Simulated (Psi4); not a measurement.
Al2Br2Cl4, singlet, geometry from GFN2-xTB (such geometries of metal compounds can be far from the true shape); B3LYP/STO-3G (Psi4).

Input for Psi4:
```
memory 2 GB

molecule mol {
0 1
  Al    1.717152    0.003338   -0.115483
  Al   -1.688375   -0.003618    0.125009
  Br   -0.022916    1.781396   -0.457527
  Cl    2.088977    0.000044    1.870813
  Cl    2.816224    0.011147   -1.804595
  Br   -0.013608   -1.783733   -0.450217
  Cl   -1.777498    0.009831    2.143786
  Cl   -3.013602   -0.018510   -1.393260
}

set basis sto-3g
set reference rks

energy('b3lyp')
print_variables()
```

It wrote (shortened):

```
   => Loading Basis Set <=

    Name: STO-3G
    Role: ORBITAL
    Keyword: BASIS

         ---------------------------------------------------------
                                   SCF
               by Justin Turney, Rob Parrish, Andy Simmonett
                          and Daniel G. A. Smith
                              RKS Reference
         ---------------------------------------------------------

  ==> Geometry <==

    Molecular point group: c1
    Full point group: C1

    Geometry (in Angstrom), charge = 0, multiplicity = 1:

       Center              X                  Y                   Z               Mass
    ------------   -----------------  -----------------  -----------------  -----------------
         AL           1.711794739579     0.003634140412     0.006277150281    26.981538530000
         AL          -1.693732260421    -0.003321859588     0.246769150281    26.981538530000
         BR          -0.028273260421     1.781692140412    -0.335766849719    78.918337600000
         CL           2.083619739579     0.000340140412     1.992573150281    34.968852682000
         CL           2.810866739579     0.011443140412    -1.682834849719    34.968852682000
         BR          -0.018965260421    -1.783436859588    -0.328456849719    78.918337600000
         CL          -1.782855260421     0.010127140412     2.265546150281    34.968852682000
         CL          -3.018959260421    -0.018213859588    -1.271499849719    34.968852682000

  Running in c1 symmetry.

  Rotational constants: A =      0.01700  B =      0.01118  C =      0.01110 [cm^-1]
  Rotational constants: A =    509.51586  B =    335.25019  C =    332.77421 [MHz]
  Nuclear repulsion = 1823.005305643747306

  Charge       = 0
  Multiplicity = 1
  Electrons    = 164
  Nalpha       = 82
  Nbeta        = 82

  ==> Algorithm <==

  SCF Algorithm Type is DF.
  DIIS enabled.
  MOM disabled.
  Fractional occupation disabled.
  Guess Type is SAD.
  Energy threshold   = 1.00e-06
  Density threshold  = 1.00e-06
  Integral threshold = 1.00e-12

  ==> Primary Basis <==

  Basis Set: STO-3G
    Blend: STO-3G
    Number of shells: 46
    Number of basis functions: 90
    Number of Cartesian functions: 92
    Spherical Harmonics?: true
    Max angular momentum: 2

  ==> DFT Potential <==

   => LibXC <=

    Version 7.1.2
    S. Lehtola, C. Steigemann, M. J. T. Oliveira, and M. A. L. Marques,  SoftwareX 7, 1–5 (2018) (10.1016/j.softx.2017.11.002)

   => Composite Functional: B3LYP <=

[...]
   @DF-RKS iter   1: -7391.87065637560863   -3.32658e+00   6.99568e-03 ADIIS/DIIS
   @DF-RKS iter   2: -7391.88388508539811   -1.32287e-02   7.63868e-03 ADIIS/DIIS
   @DF-RKS iter   3: -7392.26194855042195   -3.78063e-01   1.32393e-04 ADIIS/DIIS
   @DF-RKS iter   4: -7392.26208358956137   -1.35039e-04   4.55190e-05 DIIS
   @DF-RKS iter   5: -7392.26210501781316   -2.14283e-05   7.55901e-06 DIIS
   @DF-RKS iter   6: -7392.26210566853024   -6.50717e-07   4.09757e-07 DIIS
  Energy and wave function converged.

  ==> Post-Iterations <==

   Electrons on quadrature grid:
      Ntotal   =  163.9999897823 ; deviation = -1.022e-05

    Orbital Energies [Eh]
    ---------------------

    Doubly Occupied:

[...]
      82A     -0.245041

    Virtual:

[...]
    Final Occupation by Irrep:
              A
    DOCC [    82 ]
    NA   [    82 ]
    NB   [    82 ]

  @DF-RKS Final Energy: -7392.26210566853024

   => Energetics <=

    Nuclear Repulsion Energy =           1823.0053056437473060
    One-Electron Energy =              -13950.3785284077785036
    Two-Electron Energy =                5003.7371463749777831
    DFT Exchange-Correlation Energy =    -268.6260292794759152
    Empirical Dispersion Energy =           0.0000000000000000
    VV10 Nonlocal Energy =                  0.0000000000000000
    Total Energy =                      -7392.2621056685302392

Computation Completed

Properties will be evaluated at   0.000000,   0.000000,   0.000000 [a0]

Properties computed using the SCF density matrix

 Multipole Moments:

 ------------------------------------------------------------------------------------
     Multipole            Electronic (a.u.)      Nuclear  (a.u.)        Total (a.u.)
 ------------------------------------------------------------------------------------

 L = 1.  Multiply by 2.5417464519 to convert [e a0] to [Debye]
 Dipole X            :         -0.3038173            0.2964740           -0.0073433
 Dipole Y            :         -0.0124954            0.0110285           -0.0014669
 Dipole Z            :         -4.2836796            4.1689449           -0.1147346
 Magnitude           :                                                    0.1149788

 ------------------------------------------------------------------------------------

  Variable Map:
  ----------------------------------------------------------------------------
[...]
  Array Variable Map:
  ----------------------------------------------------------------------------
[...]
[...]
```
